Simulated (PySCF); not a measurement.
Below is a simulated gas-phase O 1s photoelectron spectrum of (Me)1Al(OSiH2)2O (CH7AlO3Si2).

Every computed line was given a Gaussian of 0.6 eV full width at half maximum and an area set by the number of equivalent atoms; the highest printed point is 100. Method used: delta-SCF UKS SCAN, pcX-2 on the ionised atom, pcseg-1 elsewhere, spin-free X2C in PySCF 2.14.0.

(binding energy (eV), intensity): (536.6, 0), (536.7, 1), (536.8, 4), (536.9, 9), (537.0, 19), (537.1, 34), (537.2, 55), (537.3, 76), (537.4, 93), (537.5, 100), (537.6, 96), (537.7, 83), (537.8, 65), (537.9, 46), (538.0, 29), (538.1, 16), (538.2, 8), (538.3, 3), (538.4, 1), (538.5, 0), (538.6, 0)

Problem. Count the maxima, the lines and the sites behind this envelope.

Solution. The curve has 1 maximum (at 537.5 eV). Under it lie 2 lines from 2 inequivalent oxygen sites. At this width some lines have no maximum of their own.

Problem. Decompose the envelope and assign each component. Bonds: Al1–C2, Al1–O3, Al1–O7, O3–Si4, Si4–O5, O5–Si6, Si6–O7. Hydrogens: H8, H9, H10 on C2; H11, H12 on Si4; H13, H14 on Si6.

Solution. 
```csv
position (eV),relative area,line,atoms,environment
537.43,2,O 1s,O3/O7,oxygen bonded to Al and Si
537.73,1,O 1s,O5,oxygen bonded to 2 Si
```

Problem. What are the centre and the root-mean-square width of the whole band?

Solution. The area-weighted mean of the lines is 537.53 eV. Their own spread about it is 0.14 eV (rms) and each Gaussian has σ = 0.6/2.355 = 0.25 eV; the variances add, which gives 0.29 eV.

The listed O 1s values span 0.30 eV, from O3/O7 (bonded to Si and Al) to O5 (bonded to 2 Si).

Shake-up satellites, vibrational structure and lifetime widths aren't simulated. Topologically equivalent atoms share the value of their first member; where this conformer doesn't relate them by symmetry, their own values could differ. The structure is a single PBE0-D3(BJ)/def2-SVP conformer in the gas phase; no vibrational or solvent corrections.

On one thread of an Intel Xeon at 2.50 GHz, no GPU, on a shared host, this took 2.2 min wall and 0.70 GiB of memory at its peak.
